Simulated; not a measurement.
The silver ion Ag4+, configuration [Kr] 4d7.

Method: non-relativistic Kohn-Sham, r2SCAN, spin-polarised, spherical densities, point nucleus; open shells are filled with parallel spins first (spin-orbit coupling, left out, can overturn this in heavy ions); meta-GGA in the generalised Kohn-Sham scheme; relativity is left out, which matters for an element this heavy; computed with a radial shooting solver on a logarithmic mesh with Libxc functionals.

Energy parts (eV):
total: -141384.531
kinetic: 141328.609
electron-nucleus: -334251.206
Hartree: 55469.534
exchange-correlation: -3931.468

Orbitals (lengths in bohr, moments of r in powers of bohr; <r^-3> diverges for s and p1/2; r(max) is where P^2 peaks):
orbital  occ.  eigenvalue (eV)      <r^4>   r(max)  <r^-3>      <r>
1s down     1        -24634.00  4.997e-06  0.02144       -  0.03240
1s up       1        -24634.00  4.997e-06  0.02144       -  0.03240
2s up       1        -3616.823  0.0009158   0.1190       -   0.1404
2s down     1        -3615.775  0.0009156   0.1190       -   0.1404
2p up       3        -3366.464  0.0006060  0.09343    3320   0.1201
2p down     3        -3365.716  0.0006057  0.09342    3321   0.1200
3s up       1        -712.9761    0.04170   0.3439       -   0.3802
3s down     1        -712.7697    0.04162   0.3440       -   0.3802
3p up       3        -611.6754    0.04157   0.3307   587.2   0.3725
3p down     3        -611.3307    0.04147   0.3309   586.5   0.3725
3d up       5        -425.4788    0.03765   0.2746   91.15   0.3454
3d down     5        -424.7193    0.03752   0.2749   91.06   0.3454
4s up       1        -148.2259      1.417   0.8468       -   0.9314
4s down     1        -144.7231      1.417   0.8448       -   0.9305
4p up       3        -115.6383      1.899   0.8830   98.91   0.9901
4p down     3        -112.0844      1.911   0.8809   99.49   0.9899
4d up       5         -62.3335      4.478   0.9898   10.87    1.182
4d down     2         -58.8598      4.758   0.9906   10.80    1.193
5s up       0         -41.0677      43.45    2.041       -    2.221
5s down     0         -39.5455      47.84    2.092       -    2.277
5p up       0         -32.8103      71.62    2.298   15.86    2.509
5p down     0         -31.7521      78.88    2.351   14.42    2.575

The highest occupied level is 4d down at -58.860 eV. For comparison, the ionisation energy in NIST's Atomic Spectra Database is 65 eV (theoretical). In exact Kohn-Sham theory the highest level is minus the ionisation energy, but local and semilocal functionals leave it too shallow, through self-interaction and a potential that decays too fast; potentials with the right tail come closer. The density falls to 0.001 e/bohr^3 at r = 2.86 bohr. Virial ratio -V/T = 2.00040.

Cost: the run behind this took 0.16 s on one thread of Arm Neoverse V2. The host was shared with other jobs.
